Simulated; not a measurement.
Someone meant to run HF/def2-SV(P) on H4Al (SMILES [AlH4-]), charge -1, singlet, geometry from GFN2-xTB (such geometries of metal compounds can be far from the true shape) (a gas-phase anion, which may not be bound at this level).

The program was given this input:
Input:
```yaml
crystal:
  periodic: [false, false, false]
  atoms:
    - {symbol: Al, position: [0.00000000, 0.00000000, 0.00000000]}
    - {symbol: H, position_ang: [1.18926445, -0.20785140, 1.09178746]}
    - {symbol: H, position_ang: [-1.18488180, 0.90443151, 0.65391954]}
    - {symbol: H, position_ang: [-0.59986665, -1.45031671, -0.43161723]}
    - {symbol: H, position_ang: [0.59548400, 0.75373660, -1.31408978]}
basis:
  gaussian:
    orbitals: def2-SV_P_.json
hamiltonian:
  xc: hf
total_charge: -1
```
The basis file holds def2-SV(P) in the JSON format of the Basis Set Exchange.

Output, abridged:

```
Error: invalid value for `crystal.atoms`: an atom of a molecule in open space has symbol and position_ang alone
```

Question: Why isn't this the intended calculation, and what should change?

Answer: position was typed without its unit. The program stops before any SCF cycle: `Error: invalid value for 'crystal.atoms': an atom of a molecule in open space has symbol and position_ang alone`. Mend: position_ang.
```diff
   atoms:
-    - {symbol: Al, position: [0.00000000, 0.00000000, 0.00000000]}
+    - {symbol: Al, position_ang: [0.00000000, 0.00000000, 0.00000000]}
```
The mended run converges to -244.15305 Eh.
